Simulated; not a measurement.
Reaction (ligand exchange at a Zn–C bond): `B[CH]([SiH3])[ZnH]` + `BS` → `B[S][ZnH]` + `BC[SiH3]`

Program: an electronic-structure code. Geometries: PBE0-D4/def2-TZVP. ΔE: electronic, gas phase. CBS: MP2 limit from def2 TZ/QZ plus the TZ coupled-cluster correction, frozen cores. This one scheme is used for every species. Functionals use def2-TZVPP. Scalar relativity is left out up to krypton.

```tsv
level	ΔE (kJ/mol)	difference from CCSD(T)/CBS
r2SCAN-D4	-63.4	-1.6
PBE0-D4	-62.2	-0.4
ωB97M-V	-61.7	0.1
B2PLYP	-62.3	-0.5
PBE	-60.8	1.0
r2SCAN	-64.1	-2.3
HF/def2-TZVPP	-79.1	-17.3
MP2/def2-TZVPP	-55.7	6.1
SCS-MP2/def2-TZVPP	-57.3	4.5
CCSD/def2-TZVPP	-58.9	2.9
CCSD(T)/def2-TZVPP	-56.0	5.8
HF/def2-QZVPP	-79.8	-18.0
MP2/def2-QZVPP	-59.3	2.5
HF/CBS(def2)	-79.9	-18.1
MP2/CBS(def2)	-61.5	0.3
CCSD/CBS(def2)	-64.7	-2.9
CCSD(T)/CBS	-61.8	0
```

Largest T1 diagnostic among the species: 0.017.

From PBE to PBE0 (25 % exact exchange), in def2-TZVPP and without D4, ΔE moves by −3.5 kJ/mol. In def2-TZVPP, CCSD(T) changes the Hartree–Fock value by +23.1 kJ/mol (the triples alone add +2.9 kJ/mol) and MP2 changes it by +23.4 kJ/mol.

CCSD(T)/CBS has its own doubt, a few kJ/mol, so smaller differences from it don't rank the levels.

Wall times of runs on species here (5 to 11 atoms): PBE0-D4/def2-TZVPP single point (4 runs), 0.55 to 3.4 s each on 2 to 4 threads; PBE0-D4/def2-TZVP vibrational analysis (3 runs), 8 to 96 s each on 2 threads. They ran on various AMD EPYC and Arm Neoverse processors. The hosts were shared, and the program was a development build.
